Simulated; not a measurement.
Consider the ligand exchange at a Ga–N bond: `[CH3][Ga]([Cl])[N]=C=O` + NH₃ → `[CH3][Ga]([NH2])[Cl]` + `N=C=O`.

Gas-phase electronic energies from the program, PBE0-D4/def2-TZVP geometries. CBS: MP2 limit from def2 TZ/QZ plus the TZ coupled-cluster correction, frozen cores. This one scheme is used for every species. For Ga outer-core shells are correlated without core-valence functions, which leaves a few kJ/mol of doubt a bond. Scalar relativity is left out up to krypton. One conformer a species, not always the lowest.

`[CH3][Ga]([Cl])[N]=C=O`:

Cartesian coordinates in Å:
```
C 0.687 -1.599 0.597
Ga 0.426 0.146 -0.203
Cl 1.965 1.254 -1.198
N -1.193 1.002 -0.161
C -1.739 2.017 -0.506
O -2.328 2.975 -0.810
H 0.636 -1.509 1.684
H -0.109 -2.274 0.277
H 1.655 -2.012 0.319
```

NH₃:

Z-matrix (Å, degrees):
```
N
H 1 1.013
H 1 1.013 2 107.1
H 1 1.013 2 107.1 3 -114.5
```

`[CH3][Ga]([NH2])[Cl]`:

```xyz
9

C    -0.797    1.171    0.661
Ga    0.465    0.043   -0.299
N     0.429   -1.750   -0.491
Cl    2.158    0.938   -1.297
H    -1.209    1.922   -0.016
H    -0.282    1.696    1.467
H    -1.615    0.586    1.084
H    -0.277   -2.351   -0.103
H     1.129   -2.256   -1.007
```

`N=C=O`:

```xyz
4

N     0.689   -0.308   -0.130
C    -0.433    0.136   -0.188
O    -1.508    0.530   -0.382
H     1.252   -0.358    0.700
```

```csv
species,HF/CBS(def2) energy (Eh)
`[CH3][Ga]([Cl])[N]=C=O`,-2589.83372
NH₃,-56.22485
`[CH3][Ga]([NH2])[Cl]`,-2478.19169
`N=C=O`,-167.84607
```

(1) Work out ΔE.

Largest T1 diagnostic among the species: 0.018.

Answers

(1) ΔE = (-2478.19169) + (-167.84607) − (-2589.83372) − (-56.22485) = 0.02081 Eh = +0.57 eV. CCSD(T)/CBS gives +0.41 eV.

Leaving LDA and LC-ωPBE aside and taking each functional with its dispersion term where it has one, the values, not all of them listed here, spread over 0.11 eV, from PBE-D4 to BHLYP-D4. LDA lies −0.08 eV from PBE without D4. At CCSD(T), def2-SVP lies +0.04 eV from the extrapolated value and def2-TZVPP +0.04 eV.

Wall-clock times of runs on species here (4 to 9 atoms): PBE-D4/def2-TZVPP single point (4 runs), 1.1 to 2.8 s each; PBE0-D4/def2-TZVPP single point (4 runs), 0.46 to 3.9 s each; LC-wPBE/def2-TZVPP single point (3 runs), 0.75 to 3 s each; CCSD(T)/def2-SVP single point (4 runs), 0.51 to 11 s each; CCSD(T)/def2-TZVPP single point (4 runs), 1.6 s to 4.5 min each; PBE0-D4/def2-TZVP vibrational analysis (4 runs), 7.5 s to 3.2 min each. They ran on 2 to 4 threads of various AMD EPYC and Arm Neoverse processors (where recorded). Some hosts were shared, so the times are rough. The program was a development build.
